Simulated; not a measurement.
Isolated molecules relaxed with PBE0-D4/def2-TZVP; ΔE leaves out vibrations. CCSD(T)/CBS adds triple-zeta CCSD(T) − MP2 to the extrapolated MP2 energy (def2 sets, frozen cores). This one scheme is used for every species. Functionals use def2-TZVPP. B3LYP here is the variant with VWN-RPA as its local correlation; programs differ in this. Elements past krypton have def2 core potentials. For Sn outer-core shells are correlated without core-valence functions, which leaves a few kJ/mol of doubt a bond. One conformer a species, not always the lowest.

`C[CH](Cl)[SnH3]` + `N=C=O` → `O=C=[N][SnH3]` + `CCCl`  (ligand exchange at the Sn–C bond)

`C[CH](Cl)[SnH3]`:

Cartesian coordinates in Å:
```
C 1.137 0.994 -0.014
C 0.012 0.282 0.700
Cl 0.660 -0.703 2.057
Sn -1.141 -1.034 -0.579
H 1.702 1.628 0.675
H 0.730 1.630 -0.806
H 1.834 0.287 -0.468
H -0.664 0.999 1.166
H -1.817 -0.114 -1.854
H -0.074 -2.204 -1.210
H -2.379 -1.766 0.333
```

`N=C=O`:

Cartesian coordinates in Å:
```
N -0.205 0.205 0.709
C 0.212 0.133 -0.423
O 0.654 0.199 -1.494
H -0.661 -0.537 1.208
```

`O=C=[N][SnH3]`:

```xyz
7

O    -1.638   -0.395   -2.534
C    -1.206   -0.423   -1.448
N    -0.816   -0.496   -0.316
Sn    0.664    0.212    0.865
H    -0.114    0.672    2.302
H     1.732   -1.092    1.084
H     1.378    1.522    0.046
```

`CCCl`:

Cartesian coordinates in Å:
```
C 0.084 0.338 0.717
C -0.195 -0.383 -0.576
Cl 0.933 0.129 -1.866
H -0.621 0.003 1.483
H -0.027 1.417 0.596
H 1.096 0.134 1.069
H -1.197 -0.177 -0.949
H -0.073 -1.461 -0.475
```

```tsv
level	ΔE (kJ/mol)	difference from CCSD(T)/CBS
PBE-D4	-66.1	9.5
r2SCAN-D4	-75.4	0.2
B3LYP-D4	-77.6	-2.0
ωB97X-V	-81.3	-5.7
B2PLYP	-83.3	-7.7
r2SCAN	-76.4	-0.8
PBE0	-78.0	-2.4
B3LYP	-84.7	-9.1
MP2/def2-TZVPP	-76.5	-0.9
SCS-MP2/def2-TZVPP	-83.1	-7.5
CCSD/def2-TZVPP	-82.2	-6.6
HF/def2-QZVPP	-112.7	-37.1
MP2/def2-QZVPP	-75.6	0.0
SCS-MP2/def2-QZVPP	-82.5	-6.9
HF/CBS(def2)	-112.8	-37.2
MP2/CBS(def2)	-74.4	1.2
CCSD(T)/CBS	-75.6	0
```

Largest T1 diagnostic among the species: 0.018.

The D4 term adds +7.2 kJ/mol with B3LYP and +3.9 kJ/mol with PBE0; it sums over pairs of atoms, weighted by their polarisabilities, and B3LYP, whose exchange is more repulsive, gets the larger term. In def2-TZVPP, CCSD(T) changes the Hartree–Fock value by +34.1 kJ/mol (the triples alone add +4.5 kJ/mol) and MP2 changes it by +35.2 kJ/mol.

CCSD(T)/CBS has its own doubt, a few kJ/mol and more with outer-core shells, so smaller differences from it don't rank the levels.

Wall times of runs on species here (4 to 11 atoms): PBE-D4/def2-TZVPP single point (4 runs), 1.2 to 2.5 s each on 2 to 4 threads; B3LYP-D4/def2-TZVPP single point (4 runs), 1.5 to 4.9 s each on 2 to 4 threads; wB97X-V/def2-TZVPP single point (4 runs), 3.2 to 8 s each on 2 to 4 threads; MP2/def2-QZVPP single point (3 runs), 7 to 19 s each on 2 to 4 threads; CCSD(T)/def2-QZVPP single point, 28 s on 2 threads; PBE0-D4/def2-TZVP vibrational analysis (3 runs), 16 to 66 s each on 2 to 4 threads. They ran on Arm Neoverse V1 or Arm Neoverse V2 (where recorded). Some hosts were shared, so the times are rough. The program was a development build.
